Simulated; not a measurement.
Species: Md27+. Configuration: [Xe] 4f14 5d6.

All-electron calculation, non-relativistic Kohn-Sham, TPSS, spin-polarised, spherical densities, point nucleus; open shells are filled with parallel spins first (spin-orbit coupling, left out, can overturn this in heavy ions); meta-GGA in the generalised Kohn-Sham scheme; relativity is left out, which matters for an element this heavy. Program: a radial shooting solver on a logarithmic mesh with Libxc functionals.

Energy parts (eV):
part                       energy
total                  -863936.42
kinetic                 863810.57
electron-nucleus      -1995033.87
Hartree                 280270.06
exchange-correlation    -12983.18

Orbitals (lengths in bohr, moments of r in powers of bohr; r(max) is where P^2 peaks; r(90%) holds 90 % of the orbital's charge):
orbital  occ.  eigenvalue (eV)    r(max)      <r>  r(90%)
1s down     1        -122733.9  0.009937  0.01496  0.0266
1s up       1        -122733.9  0.009937  0.01496  0.0266
2s up       1        -22290.63   0.05361  0.06239  0.0954
2s down     1        -22289.03   0.05361  0.06239  0.0954
2p up       3        -21651.55   0.04146  0.05256  0.0847
2p down     3        -21650.35   0.04145  0.05256  0.0846
3s up       1        -6323.004    0.1440   0.1541   0.224
3s down     1        -6322.422    0.1440   0.1541   0.224
3p up       3        -6005.628    0.1346   0.1458   0.216
3p down     3        -6005.036    0.1346   0.1458   0.216
3d up       5        -5415.489    0.1046   0.1258   0.193
3d down     5        -5414.384    0.1046   0.1258   0.193
4s up       1        -2183.293    0.3092   0.3217   0.456
4s down     1        -2182.665    0.3093   0.3216   0.456
4p up       3        -2031.513    0.3050   0.3194   0.458
4p down     3        -2030.682    0.3051   0.3193   0.458
4d up       5        -1748.445    0.2911   0.3118   0.457
4d down     5        -1747.162    0.2912   0.3117   0.457
4f up       7        -1354.433    0.2417   0.2912   0.443
4f down     7        -1352.988    0.2417   0.2910   0.442
5s up       1        -978.4939    0.6043   0.6136   0.852
5s down     1        -971.4112    0.6035   0.6133   0.853
5p up       3        -911.9850    0.6138   0.6254   0.873
5p down     3        -904.9132    0.6130   0.6255   0.874
5d up       5        -791.3290    0.6320   0.6500   0.918
5d down     1        -784.3867    0.6317   0.6506   0.920

The highest occupied level is 5d down at -784.39 eV. For comparison, the ionisation energy in NIST's Atomic Spectra Database is 794 eV (theoretical). In exact Kohn-Sham theory the highest level is minus the ionisation energy, but local and semilocal functionals leave it too shallow, through self-interaction and a potential that decays too fast; potentials with the right tail come closer. The electron density at the nucleus is 7.462e+05 e/bohr^3. The spin density at the nucleus is -5.392 e/bohr^3 (1s -0.045, 2s -2.526, 3s -2.255, 4s 2.081, 5s -2.648). The density falls to 0.001 e/bohr^3 at r = 1.53 bohr.

Run time: the calculation behind this took 0.23 s on one thread (processor not recorded).
